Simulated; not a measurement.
Reaction (formal exchange of groups at a Zn–Si bond): `[CH3][Zn][SiH2]N` + `N=COCN` → `[CH3][Zn][O]C=N` + `NC[SiH2]N`

Program: an electronic-structure code. Geometries: PBE0-D4/def2-TZVP. ΔE: electronic, gas phase. CBS: MP2 limit from def2 TZ/QZ plus the TZ coupled-cluster correction, frozen cores. Functionals use def2-TZVPP. B3LYP here is the variant with VWN-RPA as its local correlation; programs differ in this. Scalar relativity is left out up to krypton. One conformer a species, not always the lowest.

`[CH3][Zn][SiH2]N`:

```xyz
11

C    -2.493    1.149    0.451
Zn   -0.721    0.513   -0.070
Si    1.438   -0.268   -0.721
N     1.904   -1.633    0.249
H    -3.266    0.737   -0.204
H    -2.551    2.239    0.395
H    -2.731    0.852    1.476
H     1.433   -0.744   -2.137
H     2.441    0.851   -0.718
H     1.779   -1.586    1.247
H     2.766   -2.110    0.032
```

`N=COCN`:

```xyz
11

N     0.605   -1.875    1.189
C    -0.466   -1.208    1.189
O    -0.818   -0.116    0.498
C     0.151    0.427   -0.412
N    -0.399    1.562   -1.043
H     1.309   -1.511    0.552
H    -1.291   -1.508    1.835
H     0.406   -0.357   -1.135
H     1.049    0.676    0.164
H    -0.578    1.471   -2.026
H     0.030    2.440   -0.811
```

`[CH3][Zn][O]C=N`:

```xyz
10

C     2.036   -1.026   -0.382
Zn    0.582    0.016    0.305
O    -0.702    1.047    1.058
C    -1.942    1.168    0.615
N    -2.520    0.632   -0.377
H     2.130   -1.961    0.173
H     1.867   -1.262   -1.434
H     2.974   -0.475   -0.296
H    -2.531    1.850    1.236
H    -1.895    0.011   -0.898
```

`NC[SiH2]N`:

Z-matrix (Å, degrees):
```
C
Si 1 1.879
N 1 1.465 2 108.4
H 1 1.101 2 111.2 3 -127.1
H 1 1.095 2 106.9 3 116.8
N 2 1.717 1 106.2 3 -58.5
H 2 1.500 1 107.4 3 65.2
H 2 1.489 1 112.0 3 -177.9
H 3 1.012 1 111.3 2 174.2
H 3 1.013 1 110.5 2 -67.3
H 6 1.007 2 121.3 1 -179.0
H 6 1.010 2 115.6 1 41.2
```

Question: Is it downhill or uphill in electronic energy at CCSD(T)/CBS, and by how much? (Best estimate.)

Answer: The calculation gave: Downhill: ΔE = -112.5 kJ/mol.

Question: What do these levels give: r2SCAN-D4, B3LYP-D4, ωB97X-V, ωB97M-V, B2PLYP, PBE, PBE0, SCS-MP2/def2-TZVPP, CCSD(T)/def2-TZVPP, HF/def2-QZVPP, HF/CBS(def2), MP2/CBS(def2)? (Best estimate.)

Answer: Computed: r2SCAN-D4 -104.2, B3LYP-D4 -103.4, ωB97X-V -103.1, ωB97M-V -103.5, B2PLYP -108.6, PBE -88.8, PBE0 -92.9, SCS-MP2/def2-TZVPP -118.0, CCSD(T)/def2-TZVPP -111.4, HF/def2-QZVPP -115.4, HF/CBS(def2) -115.9, MP2/CBS(def2) -120.5 kJ/mol.

Largest T1 diagnostic among the species: 0.016.

The D4 term adds −3.9 kJ/mol with B3LYP and −2.0 kJ/mol with PBE0; it sums over pairs of atoms, weighted by their polarisabilities, and B3LYP, whose exchange is more repulsive, gets the larger term. From PBE to PBE0 (25 % exact exchange), in def2-TZVPP and without D4, ΔE moves by −4.1 kJ/mol.

Wall times of runs on species here (10 to 12 atoms): PBE0-D4/def2-TZVPP single point (4 runs), 1.5 to 5.5 s each; r2SCAN-D4/def2-TZVPP single point (4 runs), 2.1 to 6.5 s each; wB97M-V/def2-TZVPP single point (4 runs), 4.8 to 14 s each; B97M-V/def2-TZVPP single point (2 runs), 9.5 to 12 s each; PBE0-D4/def2-TZVP relaxation (4 runs), 16 to 42 s each; PBE0-D4/def2-TZVP vibrational analysis (2 runs), 2.3 to 2.9 min each. They ran on 4 threads of Arm Neoverse V2 or Intel Xeon Platinum 8488C. The hosts were shared, so the times are rough. The program was a development build.
